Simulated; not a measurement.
The gradient vanishes at this geometry of [BH2]+ (point group D∞h).

```xyz
3

B      0.0000     0.0000     0.0000
H     -1.1765    -0.0118     0.0346
H      1.1765     0.0117    -0.0346
```
Charge +1, spin multiplicity 1.

Question: Minimum or saddle, according to frozen-core CCSD(T)/def2-TZVP, unrestricted?

Answer: Minimum. Harmonic wavenumbers (cm⁻¹): 1002, 1002, 2685, 2967. No other multiplicity that converged ends lower. At this point <S²> of the reference = 0.00.
